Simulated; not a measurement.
Nudged elastic band run: FH10N3SiZr

Input:

```yaml
crystal:
  periodic: [false, false, false]
  atoms:
    - { symbol: Zr, position_ang: [0.427901, -0.268116, -0.112488] }
    - { symbol: F, position_ang: [0.765835, -0.503799, 1.786707] }
    - { symbol: "N", position_ang: [2.144633, 0.14186, -1.150101] }
    - { symbol: H, position_ang: [3.06417, -0.270695, -0.947157] }
    - { symbol: H, position_ang: [2.281601, 0.877446, -1.852212] }
    - { symbol: "N", position_ang: [-0.87198, 1.285525, -0.463211] }
    - { symbol: H, position_ang: [-1.674467, 1.298345, -1.102524] }
    - { symbol: H, position_ang: [-0.862491, 2.178747, 0.045744] }
    - { symbol: "N", position_ang: [-0.400687, -1.935589, -0.964473] }
    - { symbol: H, position_ang: [-1.097595, -2.534572, -0.502461] }
    - { symbol: H, position_ang: [-0.118494, -2.398429, -1.835693] }
    - { symbol: Si, position_ang: [-3.464033, 0.42911, 1.60355] }
    - { symbol: H, position_ang: [-3.608819, -0.349392, 0.326233] }
    - { symbol: H, position_ang: [-4.642874, 0.114324, 2.486582] }
    - { symbol: H, position_ang: [-3.464211, 1.903919, 1.31531] }
    - { symbol: H, position_ang: [-2.203488, 0.031316, 2.314996] }
basis:
  gaussian: { orbitals: def2-SVP }
hamiltonian:
  xc: pbe
neb:
  order_check: false
  images: 5
  f_tol: 0.05
  max_iterations: 60
  final_atoms:
    - { symbol: Zr, position_ang: [-0.4731619, -0.00879529, -0.5226194] }
    - { symbol: F, position_ang: [-0.14924477, -1.37901143, 1.59935941] }
    - { symbol: "N", position_ang: [1.29962846, 0.64099037, 0.26198798] }
    - { symbol: H, position_ang: [1.75035377, 1.5359037, 0.02799411] }
    - { symbol: H, position_ang: [1.90197808, 0.14127109, 0.92647612] }
    - { symbol: "N", position_ang: [-1.02625208, 1.23970253, -2.03409875] }
    - { symbol: H, position_ang: [-1.71794039, 1.04107462, -2.76894356] }
    - { symbol: H, position_ang: [-0.74789314, 2.22416786, -2.14132819] }
    - { symbol: "N", position_ang: [-0.83047237, -1.94121191, -1.08643583] }
    - { symbol: H, position_ang: [-1.35645566, -2.2188038, -1.92617112] }
    - { symbol: H, position_ang: [-0.51350608, -2.79457694, -0.61113715] }
    - { symbol: Si, position_ang: [-2.44016153, 0.60569207, 1.37577085] }
    - { symbol: H, position_ang: [-3.88918758, 0.21996826, 1.15406054] }
    - { symbol: H, position_ang: [-2.11566667, -0.29806064, 2.60722944] }
    - { symbol: H, position_ang: [-2.48804435, 1.95821621, 2.0585694] }
    - { symbol: H, position_ang: [-0.92897278, -0.96652672, 2.02808815] }
  initial_path:
    images:
      - { positions_ang: [[0.427901, -0.268116, -0.112488], [0.765835, -0.503799, 1.786707], [2.144633, 0.14186, -1.150101], [3.06417, -0.270695, -0.947157], [2.281601, 0.877446, -1.852212], [-0.87198, 1.285525, -0.463211], [-1.674467, 1.298345, -1.102524], [-0.862491, 2.178747, 0.045744], [-0.400687, -1.935589, -0.964473], [-1.097595, -2.534572, -0.502461], [-0.118494, -2.398429, -1.835693], [-3.464033, 0.42911, 1.60355], [-3.608819, -0.349392, 0.326233], [-4.642874, 0.114324, 2.486582], [-3.464211, 1.903919, 1.31531], [-2.203488, 0.031316, 2.314996]] }
      - { positions_ang: [[0.28516295, -0.17402364, -0.07591674], [0.51320823, -0.34656023, 1.96672206], [2.12336394, 0.11467692, -1.01516532], [2.90686602, -0.4625548, -0.94671887], [2.37694106, 0.91464142, -1.53511484], [-0.93827827, 1.46229976, -0.54189355], [-1.8133193, 1.44917556, -1.06157801], [-0.76318119, 2.36767871, -0.2205755], [-0.6059662, -1.88700166, -0.89999146], [-1.24498781, -2.49886717, -0.37007116], [-0.40600517, -2.27161165, -1.82565959], [-3.22876406, 0.27079011, 1.3769031], [-3.58432837, -0.55002795, 0.24489709], [-4.02787224, -0.09478573, 2.42647445], [-3.41852766, 1.70148158, 1.15942553], [-1.89931092, 0.00468877, 2.26706483]] }
      - { positions_ang: [[0.1424249, -0.07993127, -0.03934547], [0.26058145, -0.18932146, 2.14673711], [2.10209488, 0.08749384, -0.88022965], [2.74956205, -0.6544146, -0.94628075], [2.47228112, 0.95183685, -1.21801768], [-1.00457654, 1.63907453, -0.6205761], [-1.9521716, 1.60000611, -1.02063203], [-0.66387137, 2.55661041, -0.48689501], [-0.8112454, -1.83841432, -0.83550993], [-1.39238062, -2.46316235, -0.23768132], [-0.69351634, -2.14479429, -1.81562618], [-2.99349513, 0.11247021, 1.15025621], [-3.55983775, -0.75066389, 0.16356117], [-3.41287048, -0.30389546, 2.36636689], [-3.37284432, 1.49904416, 1.00354106], [-1.59513383, -0.02193846, 2.21913367]] }
      - { positions_ang: [[-0.00031316, 0.01416109, -0.00277421], [0.00795468, -0.0320827, 2.32675217], [2.08082581, 0.06031077, -0.74529397], [2.59225807, -0.8462744, -0.94584262], [2.56762117, 0.98903227, -0.90092052], [-1.07087481, 1.81584929, -0.69925865], [-2.0910239, 1.75083667, -0.97968604], [-0.56456156, 2.74554212, -0.75321451], [-1.0165246, -1.78982699, -0.77102839], [-1.53977342, -2.42745752, -0.10529148], [-0.98102751, -2.01797694, -1.80559276], [-2.75822619, -0.04584968, 0.92360931], [-3.53534712, -0.95129984, 0.08222526], [-2.79786871, -0.51300519, 2.30625934], [-3.32716099, 1.29660674, 0.84765659], [-1.29095675, -0.04856569, 2.1712025]] }
      - { positions_ang: [[-0.15792941, 0.00650897, -0.17605594], [-0.04444514, -0.48105894, 2.08428792], [1.8204267, 0.25387063, -0.40953332], [2.3116233, -0.05221503, -0.62123038], [2.34574014, 0.70644521, -0.29178831], [-1.05600057, 1.62380037, -1.14420535], [-1.96666273, 1.51424932, -1.57610522], [-0.62567209, 2.5717507, -1.21591907], [-0.95450719, -1.84028863, -0.8761642], [-1.4786675, -2.35790628, -0.71225136], [-0.82518703, -2.27684361, -1.40744089], [-2.65220464, 0.1713309, 1.07432982], [-3.65329394, -0.56087714, 0.43950369], [-2.57046803, -0.44135701, 2.40658271], [-3.04745544, 1.51714323, 1.25129419], [-1.17029543, -0.3545527, 2.12349772]] }
      - { positions_ang: [[-0.31554565, -0.00114316, -0.34933767], [-0.09684496, -0.93003518, 1.84182366], [1.56002758, 0.4474305, -0.07377267], [2.03098854, 0.74184433, -0.29661814], [2.12385911, 0.42385815, 0.31734391], [-1.04112632, 1.43175145, -1.58915205], [-1.84230156, 1.27766197, -2.17252439], [-0.68678261, 2.39795928, -1.67862363], [-0.89248978, -1.89075027, -0.98130001], [-1.41756158, -2.28835504, -1.31921124], [-0.66934656, -2.53571027, -1.00928902], [-2.54618309, 0.38851149, 1.22505034], [-3.77124076, -0.17045444, 0.79678212], [-2.34306735, -0.36970882, 2.50690607], [-2.76774989, 1.73767972, 1.65493179], [-1.04963411, -0.66053971, 2.07579294]] }
      - { positions_ang: [[-0.4731619, -0.00879529, -0.5226194], [-0.14924477, -1.37901143, 1.59935941], [1.29962846, 0.64099037, 0.26198798], [1.75035377, 1.5359037, 0.02799411], [1.90197808, 0.14127109, 0.92647612], [-1.02625208, 1.23970253, -2.03409875], [-1.71794039, 1.04107462, -2.76894356], [-0.74789314, 2.22416786, -2.14132819], [-0.83047237, -1.94121191, -1.08643583], [-1.35645566, -2.2188038, -1.92617112], [-0.51350608, -2.79457694, -0.61113715], [-2.44016153, 0.60569207, 1.37577085], [-3.88918758, 0.21996826, 1.15406054], [-2.11566667, -0.29806064, 2.60722944], [-2.48804435, 1.95821621, 2.0585694], [-0.92897278, -0.96652672, 2.02808815]] }
```

Run as:

```bash
$ dft run input.yaml --threads 4 --pin off --max-ram 5120MiB --backend cpu --events-out ev --progress --plain --runs-dir out
```

Output, in part (warnings, iteration lines, the closing report on the highest movable image, with atoms numbered from 0):

```
NEB end point (image 0): max|allowed force component| = 2.564e-2 eV/Å (the criterion of neb.relax_end_points is 1.000e-2)
NEB end point (image 6): max|allowed force component| = 1.673e-2 eV/Å (the criterion of neb.relax_end_points is 1.000e-2)
NEB iter   1: max|band force component| = 9.565e1 eV/Å  barrier→ = 32.6573 eV  barrier← = 30.9409 eV  Δτ_max = 0.2000 Å  (232 SCF iters)
NEB iter   2: max|band force component| = 2.090e1 eV/Å  barrier→ = 10.6155 eV  barrier← = 8.8991 eV  Δτ_max = 0.2000 Å  (186 SCF iters)
NEB iter   3: max|band force component| = 9.611e0 eV/Å  barrier→ = 5.9726 eV  barrier← = 4.2561 eV  Δτ_max = 0.2000 Å  (173 SCF iters)
NEB iter   4: max|band force component| = 3.831e0 eV/Å  barrier→ = 3.6033 eV  barrier← = 1.8868 eV  Δτ_max = 0.2000 Å  (168 SCF iters)
NEB iter   5: max|band force component| = 2.283e0 eV/Å  barrier→ = 2.8135 eV  barrier← = 1.0971 eV  Δτ_max = 0.2000 Å  (169 SCF iters)
NEB iter   6: max|band force component| = 1.150e0 eV/Å  barrier→ = 2.3546 eV  barrier← = 0.6381 eV  Δτ_max = 0.2000 Å  (169 SCF iters)
NEB iter   7: max|band force component| = 1.052e0 eV/Å  barrier→ = 2.1309 eV  barrier← = 0.4145 eV  Δτ_max = 0.2000 Å  (165 SCF iters)
NEB iter   8: max|band force component| = 2.458e0 eV/Å  barrier→ = 2.3610 eV  barrier← = 0.6446 eV  Δτ_max = 0.1016 Å  (167 SCF iters)
NEB iter   9: max|band force component| = 1.335e0 eV/Å  barrier→ = 2.0835 eV  barrier← = 0.3670 eV  Δτ_max = 0.0999 Å  (153 SCF iters)
NEB iter  10: max|band force component| = 1.197e0 eV/Å  barrier→ = 2.0317 eV  barrier← = 0.3153 eV  Δτ_max = 0.1006 Å  (162 SCF iters)
NEB iter  11: max|band force component| = 1.377e0 eV/Å  barrier→ = 2.0041 eV  barrier← = 0.2877 eV  Δτ_max = 0.0506 Å  (155 SCF iters)
NEB iter  12: max|band force component| = 7.062e-1 eV/Å  barrier→ = 1.9852 eV  barrier← = 0.2688 eV  Δτ_max = 0.1012 Å  (154 SCF iters)
NEB iter  13: max|band force component| = 8.368e-1 eV/Å  barrier→ = 2.1421 eV  barrier← = 0.4257 eV  Δτ_max = 0.0502 Å  (152 SCF iters)
NEB iter  14: max|band force component| = 4.358e-1 eV/Å  barrier→ = 2.0353 eV  barrier← = 0.3189 eV  CI = image 4  Δτ_max = 0.1006 Å  (154 SCF iters)
NEB iter  15: max|band force component| = 3.175e-1 eV/Å  barrier→ = 2.0007 eV  barrier← = 0.2842 eV  CI = image 4  Δτ_max = 0.1005 Å  (150 SCF iters)
NEB iter  16: max|band force component| = 5.197e-1 eV/Å  barrier→ = 1.9803 eV  barrier← = 0.2638 eV  CI = image 4  Δτ_max = 0.2000 Å  (151 SCF iters)
NEB iter  17: max|band force component| = 9.572e-1 eV/Å  barrier→ = 1.9809 eV  barrier← = 0.2645 eV  CI = image 4  Δτ_max = 0.1004 Å  (162 SCF iters)
NEB iter  18: max|band force component| = 9.957e-1 eV/Å  barrier→ = 1.9554 eV  barrier← = 0.2389 eV  CI = image 4  Δτ_max = 0.2000 Å  (151 SCF iters)
NEB iter  19: max|band force component| = 1.164e0 eV/Å  barrier→ = 2.0225 eV  barrier← = 0.3061 eV  CI = image 4  Δτ_max = 0.2000 Å  (151 SCF iters)
NEB iter  20: max|band force component| = 9.595e-1 eV/Å  barrier→ = 2.1285 eV  barrier← = 0.4120 eV  CI = image 4  Δτ_max = 0.2000 Å  (156 SCF iters)
NEB iter  21: max|band force component| = 6.420e-1 eV/Å  barrier→ = 2.0385 eV  barrier← = 0.3221 eV  CI = image 4  Δτ_max = 0.2000 Å  (156 SCF iters)
NEB iter  22: max|band force component| = 4.905e-1 eV/Å  barrier→ = 1.9441 eV  barrier← = 0.2276 eV  CI = image 4  Δτ_max = 0.1982 Å  (154 SCF iters)
NEB iter  23: max|band force component| = 5.332e-1 eV/Å  barrier→ = 1.8680 eV  barrier← = 0.1516 eV  CI = image 4  Δτ_max = 0.0999 Å  (154 SCF iters)
NEB iter  24: max|band force component| = 5.354e-1 eV/Å  barrier→ = 1.8429 eV  barrier← = 0.1265 eV  CI = image 4  Δτ_max = 0.1983 Å  (152 SCF iters)
NEB iter  25: max|band force component| = 6.615e-1 eV/Å  barrier→ = 1.8001 eV  barrier← = 0.0836 eV  CI = image 4  Δτ_max = 0.2000 Å  (152 SCF iters)
NEB iter  26: max|band force component| = 4.088e-1 eV/Å  barrier→ = 1.7801 eV  barrier← = 0.0637 eV  CI = image 4  Δτ_max = 0.2000 Å  (151 SCF iters)
NEB iter  27: max|band force component| = 2.196e0 eV/Å  barrier→ = 1.8381 eV  barrier← = 0.1217 eV  CI = image 5  Δτ_max = 0.1001 Å  (157 SCF iters)
NEB iter  28: max|band force component| = 1.142e0 eV/Å  barrier→ = 1.7896 eV  barrier← = 0.0732 eV  CI = image 4  Δτ_max = 0.2000 Å  (154 SCF iters)
NEB iter  29: max|band force component| = 6.945e-1 eV/Å  barrier→ = 1.8245 eV  barrier← = 0.1081 eV  CI = image 4  Δτ_max = 0.1997 Å  (152 SCF iters)
NEB iter  30: max|band force component| = 8.155e-1 eV/Å  barrier→ = 1.8399 eV  barrier← = 0.1235 eV  CI = image 4  Δτ_max = 0.1981 Å  (155 SCF iters)
NEB iter  31: max|band force component| = 2.686e0 eV/Å  barrier→ = 1.9136 eV  barrier← = 0.1972 eV  CI = image 5  Δτ_max = 0.2000 Å  (159 SCF iters)
NEB iter  32: max|band force component| = 1.650e0 eV/Å  barrier→ = 1.8801 eV  barrier← = 0.1636 eV  CI = image 4  Δτ_max = 0.2000 Å  (164 SCF iters)
NEB iter  33: max|band force component| = 2.467e-1 eV/Å  barrier→ = 1.8362 eV  barrier← = 0.1197 eV  CI = image 4  Δτ_max = 0.1776 Å  (161 SCF iters)
NEB iter  34: max|band force component| = 2.978e-1 eV/Å  barrier→ = 1.8230 eV  barrier← = 0.1066 eV  CI = image 4  Δτ_max = 0.0922 Å  (153 SCF iters)
NEB iter  35: max|band force component| = 2.587e-1 eV/Å  barrier→ = 1.8227 eV  barrier← = 0.1063 eV  CI = image 4  Δτ_max = 0.0656 Å  (153 SCF iters)
NEB iter  36: max|band force component| = 1.829e-1 eV/Å  barrier→ = 1.8204 eV  barrier← = 0.1039 eV  CI = image 4  Δτ_max = 0.0894 Å  (154 SCF iters)
NEB iter  37: max|band force component| = 2.629e-1 eV/Å  barrier→ = 1.8153 eV  barrier← = 0.0988 eV  CI = image 4  Δτ_max = 0.0459 Å  (155 SCF iters)
NEB iter  38: max|band force component| = 2.019e-1 eV/Å  barrier→ = 1.8126 eV  barrier← = 0.0962 eV  CI = image 4  Δτ_max = 0.0893 Å  (155 SCF iters)
NEB iter  39: max|band force component| = 1.905e-1 eV/Å  barrier→ = 1.8070 eV  barrier← = 0.0905 eV  CI = image 4  Δτ_max = 0.0832 Å  (152 SCF iters)
NEB iter  40: max|band force component| = 6.820e-2 eV/Å  barrier→ = 1.8033 eV  barrier← = 0.0869 eV  CI = image 4  Δτ_max = 0.0903 Å  (146 SCF iters)
NEB iter  41: max|band force component| = 5.187e-1 eV/Å  barrier→ = 1.8020 eV  barrier← = 0.0855 eV  CI = image 4  Δτ_max = 0.0453 Å  (152 SCF iters)
NEB iter  42: max|band force component| = 1.686e-1 eV/Å  barrier→ = 1.8022 eV  barrier← = 0.0858 eV  CI = image 4  Δτ_max = 0.0522 Å  (154 SCF iters)
NEB iter  43: max|band force component| = 6.499e-2 eV/Å  barrier→ = 1.8013 eV  barrier← = 0.0849 eV  CI = image 4  Δτ_max = 0.0357 Å  (158 SCF iters)
NEB iter  44: max|band force component| = 6.639e-2 eV/Å  barrier→ = 1.7999 eV  barrier← = 0.0835 eV  CI = image 4  Δτ_max = 0.0178 Å  (150 SCF iters)
NEB iter  45: max|band force component| = 5.661e-2 eV/Å  barrier→ = 1.7996 eV  barrier← = 0.0832 eV  CI = image 4  Δτ_max = 0.0178 Å  (150 SCF iters)
NEB iter  46: max|band force component| = 6.721e-2 eV/Å  barrier→ = 1.7992 eV  barrier← = 0.0828 eV  CI = image 4  Δτ_max = 0.0089 Å  (158 SCF iters)
NEB iter  47: max|band force component| = 5.278e-2 eV/Å  barrier→ = 1.7990 eV  barrier← = 0.0826 eV  CI = image 4  Δτ_max = 0.0089 Å  (156 SCF iters)
NEB iter  48: max|band force component| = 3.523e-2 eV/Å  barrier→ = 1.7988 eV  barrier← = 0.0824 eV  CI = image 4  Δτ_max = 0.0000 Å  (320 SCF iters)
Total energy: -16490.98345407 eV, -606.0324639472 hartree
Atom 0 at    -0.440907    -0.116964    -0.378287 Å, force     0.002557     0.000992    -0.007144 eV/Å
Atom 1 at     0.062934    -1.201494     1.753709 Å, force     0.025133    -0.018419    -0.002172 eV/Å
Atom 2 at     1.474792     0.498171    -0.028983 Å, force     0.009209     0.011656    -0.003707 eV/Å
Atom 3 at     1.995862     1.233390    -0.520854 Å, force    -0.005323    -0.000387     0.002403 eV/Å
Atom 4 at     2.089059     0.075554     0.677993 Å, force    -0.004858    -0.006846     0.002552 eV/Å
Atom 5 at    -1.205367     1.244158    -1.685133 Å, force    -0.001753     0.025081     0.003023 eV/Å
Atom 6 at    -1.800894     1.109400    -2.511217 Å, force    -0.003476    -0.016773    -0.000596 eV/Å
Atom 7 at    -1.137215     2.259043    -1.523973 Å, force     0.002642    -0.006093     0.000806 eV/Å
Atom 8 at    -0.738899    -1.966852    -1.177030 Å, force    -0.006096    -0.011049    -0.003065 eV/Å
Atom 9 at    -1.657747    -2.213894    -1.572612 Å, force     0.003535     0.002684    -0.000511 eV/Å
Atom 10 at    -0.135563    -2.794273    -1.249852 Å, force     0.000135     0.005084     0.006536 eV/Å
Atom 11 at    -2.493504     0.527460     1.538399 Å, force    -0.001756    -0.012014     0.019129 eV/Å
Atom 12 at    -3.828175     0.084146     0.974880 Å, force     0.001149     0.003549    -0.001913 eV/Å
Atom 13 at    -2.521882    -0.018136     2.966274 Å, force    -0.001000     0.006206    -0.017238 eV/Å
Atom 14 at    -2.588866     2.024633     1.738864 Å, force     0.002491     0.003467     0.000421 eV/Å
Atom 15 at    -0.798627    -0.744342     1.946623 Å, force    -0.022587     0.012862     0.001476 eV/Å
Dipole moment:     0.291328    -0.042513    -0.568369 e Å
```

The run converged. Beside the main top the profile has a ripple of under 15 meV (maxima at images 1, 4), which may be a very shallow well or noise. Neighbouring images differ by up to 1.5 eV, so the band resolves the path poorly. A vibrational analysis at the climbing image gives one clearly imaginary mode, 124i cm⁻¹: a first-order saddle point. The orbitals stay closed-shell, which can raise the energy where a bond breaks towards radicals; this wasn't checked here.

Final band (atoms are numbered from 1 in the order of the input):

```json
{"image": "0", "path coordinate (Å)": "0.00", "energy (kcal/mol)": "0.0", "Si12–H16 (Å)": "1.50", "Zr1–Si12 (Å)": "4.31", "F2–H16 (Å)": "3.06"}
{"image": "1", "path coordinate (Å)": "2.88", "energy (kcal/mol)": "1.5", "Si12–H16 (Å)": "1.50", "Zr1–Si12 (Å)": "4.89", "F2–H16 (Å)": "2.70"}
{"image": "2", "path coordinate (Å)": "5.77", "energy (kcal/mol)": "1.1", "Si12–H16 (Å)": "1.50", "Zr1–Si12 (Å)": "4.70", "F2–H16 (Å)": "2.61"}
{"image": "3", "path coordinate (Å)": "8.65", "energy (kcal/mol)": "6.8", "Si12–H16 (Å)": "1.50", "Zr1–Si12 (Å)": "3.80", "F2–H16 (Å)": "2.20"}
{"image": "4", "path coordinate (Å)": "11.54", "energy (kcal/mol)": "41.5", "Si12–H16 (Å)": "2.16", "Zr1–Si12 (Å)": "2.88", "F2–H16 (Å)": "0.99"}
{"image": "5", "path coordinate (Å)": "12.54", "energy (kcal/mol)": "40.1", "Si12–H16 (Å)": "2.25", "Zr1–Si12 (Å)": "2.82", "F2–H16 (Å)": "0.98"}
{"image": "6", "path coordinate (Å)": "13.53", "energy (kcal/mol)": "39.6", "Si12–H16 (Å)": "2.28", "Zr1–Si12 (Å)": "2.80", "F2–H16 (Å)": "0.98"}
```

The run took 9.3 min on 4 threads of Arm Neoverse V2, on a shared host, peak memory 0.24 GiB.
